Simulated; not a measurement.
`CBN[SiH2]C` + `O=CO` → `CBOC=O` + `C[SiH2]N`  (ligand exchange at a B–N bond)

Calculated with an electronic-structure code (gas phase, PBE0-D4/def2-TZVP geometries, no zero-point term in ΔE). CCSD(T)/CBS adds triple-zeta CCSD(T) − MP2 to the extrapolated MP2 energy (def2 sets, frozen cores). This one scheme is used for every species. Functionals use def2-TZVPP. HSE06 is defined as in plane-wave codes. One conformer a species, not always the lowest.

`CBN[SiH2]C`:

```xyz
15

C     0.611   -1.920    0.143
B     0.816   -1.014   -1.121
N     0.654    0.382   -1.094
Si    0.204    1.391    0.261
C    -1.575    1.153    0.762
H     1.483   -2.564    0.292
H     0.423   -1.389    1.080
H    -0.229   -2.603   -0.030
H     1.120   -1.518   -2.171
H     0.808    0.866   -1.966
H     1.092    1.108    1.420
H     0.429    2.795   -0.179
H    -1.760    0.119    1.062
H    -1.828    1.802    1.606
H    -2.247    1.392   -0.066
```

`O=CO`:

Cartesian coordinates in Å:
```
O 0.778 0.882 -0.632
C 0.298 -0.144 -0.255
O -0.721 -0.246 0.602
H 0.628 -1.147 -0.561
H -0.982 0.654 0.847
```

`CBOC=O`:

```xyz
10

C    -0.538    0.213    1.599
B     0.199   -0.243    0.313
O    -0.025    0.462   -0.855
C     0.408    0.035   -2.065
O     0.593   -1.098   -2.370
H    -1.144   -0.618    1.979
H    -1.183    1.082    1.461
H     0.184    0.424    2.396
H     0.976   -1.150    0.283
H     0.530    0.893   -2.741
```

`C[SiH2]N`:

Cartesian coordinates in Å:
```
C -0.760 -0.438 1.090
Si 0.512 -0.371 -0.281
N 0.516 1.049 -1.252
H -0.678 -1.378 1.644
H -1.775 -0.371 0.690
H -0.620 0.383 1.798
H 0.276 -1.521 -1.197
H 1.866 -0.482 0.329
H -0.211 1.211 -1.930
H 0.875 1.918 -0.891
```

```tsv
species	HSE06-D4 energy (Eh)
`CBN[SiH2]C`	-451.14061
`O=CO`	-189.63459
`CBOC=O`	-254.36559
`C[SiH2]N`	-386.39732
```

Work out ΔE.

ΔE = (-254.36559) + (-386.39732) − (-451.14061) − (-189.63459) = 0.01229 Eh = +32.3 kJ/mol. CCSD(T)/CBS gives +26.0 kJ/mol.

Largest T1 diagnostic among the species: 0.016.

Leaving LDA and LC-ωPBE aside and taking each functional with its dispersion term where it has one, the values, not all of them listed here, spread over 13.9 kJ/mol, from B2PLYP to revPBE-D4. LDA lies +6.1 kJ/mol from PBE without D4. In def2-TZVPP, CCSD(T) changes the Hartree–Fock value by +16.7 kJ/mol (the triples alone add +2.5 kJ/mol) and MP2 changes it by +18.6 kJ/mol. The D4 term adds +7.4 kJ/mol with B3LYP and +4.3 kJ/mol with PBE0; it sums over pairs of atoms, weighted by their polarisabilities, and B3LYP, whose exchange is more repulsive, gets the larger term.

B3LYP here is the variant with VWN-RPA as its local correlation; programs differ in this.

Wall times of runs on species here (5 to 15 atoms): revPBE-D4/def2-TZVPP single point (4 runs), 1.1 to 2.4 s each; LC-wPBE/def2-TZVPP single point (3 runs), 1.6 to 2.8 s each; PBE-D4/def2-TZVPP single point (4 runs), 1.4 to 2.8 s each; PBE0-D4/def2-TZVP relaxation (4 runs), 11 to 38 s each; CCSD(T)/def2-TZVPP single point (4 runs), 11 s to 13 min each; PBE0-D4/def2-TZVP vibrational analysis (4 runs), 51 s to 3.6 min each. They ran on 2 to 4 threads of various AMD EPYC, Arm Neoverse and Intel Xeon processors (where recorded). Some hosts were shared, and the program was a development build.
